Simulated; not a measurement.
Tb V, configuration [Xe] 4f7. All-electron calculation, Dirac Kohn-Sham, HCTH/407, spin-unpolarised, spherical densities, finite nucleus; open shells fill j = l - 1/2 first; Fermi nuclear charge, rms radius 5.06 fm. Program: a radial shooting solver on a logarithmic mesh with Libxc functionals.

Unscreened Slater integrals over Kohn-Sham orbitals (hartree). Large and small components are both included.

integral            value
F0(4f7/2,4f7/2)    1.1852
F2(4f7/2,4f7/2)   0.56661
F4(4f7/2,4f7/2)   0.35609
F6(4f7/2,4f7/2)   0.25634
F0(4f7/2,4f5/2)    1.1915
F2(4f7/2,4f5/2)   0.56971
F4(4f7/2,4f5/2)   0.35807
G2(4f7/2,4f5/2)   0.56833
G4(4f7/2,4f5/2)   0.35724
G6(4f7/2,4f5/2)   0.25719
F0(4f7/2,5p3/2)   0.73870
F2(4f7/2,5p3/2)   0.25219
G2(4f7/2,5p3/2)   0.12200
G4(4f7/2,5p3/2)  0.096731
F0(4f7/2,5p1/2)   0.77223
G4(4f7/2,5p1/2)   0.11077
F0(4f5/2,4f5/2)    1.1979
F2(4f5/2,4f5/2)   0.57291
F4(4f5/2,4f5/2)   0.36011
F0(4f5/2,5p3/2)   0.74014
F2(4f5/2,5p3/2)   0.25046
G2(4f5/2,5p3/2)   0.11951
G4(4f5/2,5p3/2)  0.095053
F0(4f5/2,5p1/2)   0.77387
G2(4f5/2,5p1/2)   0.13918
F0(5p3/2,5p3/2)   0.61381
F2(5p3/2,5p3/2)   0.33334
F0(5p3/2,5p1/2)   0.62992
G2(5p3/2,5p1/2)   0.33839
F0(5p1/2,5p1/2)   0.64790

Cost: the calculation behind this took 0.15 s on one thread of Arm Neoverse V2. The host was shared with other jobs.
